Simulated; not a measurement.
Species: Se. Configuration: [Ar] 3d8 4s2 4p4 5s2 (not the ground configuration). All-electron calculation, Dirac Kohn-Sham, PBE, spin-unpolarised, spherical densities, finite nucleus; open shells fill j = l - 1/2 first; Fermi nuclear charge, rms radius 4.14 fm. Program: a radial shooting solver on a logarithmic mesh with Libxc functionals.

Spin-orbit splittings of the eigenvalues, e(l+1/2) - e(l-1/2), with zeta = 2 splitting/(2l+1) and mean radii in bohr:

\begin{tabular}{lrrrrr}
shell & occ. & splitting (eV) & zeta (eV) & <r> j=l-1/2 & <r> j=l+1/2 \\ \hline
2p & 6 & 41.73 & 27.82 & 0.1685 & 0.1723 \\
3p & 6 & 6.176 & 4.117 & 0.5687 & 0.5784 \\
3d & 8 & 0.9997 & 0.3999 & 0.5866 & 0.5901 \\
4p & 4 & 0.6537 & 0.4358 & 1.811 & 1.842 \\
\end{tabular}

Run time: the run behind this needed 0.08 s of wall time on one thread (processor not recorded).
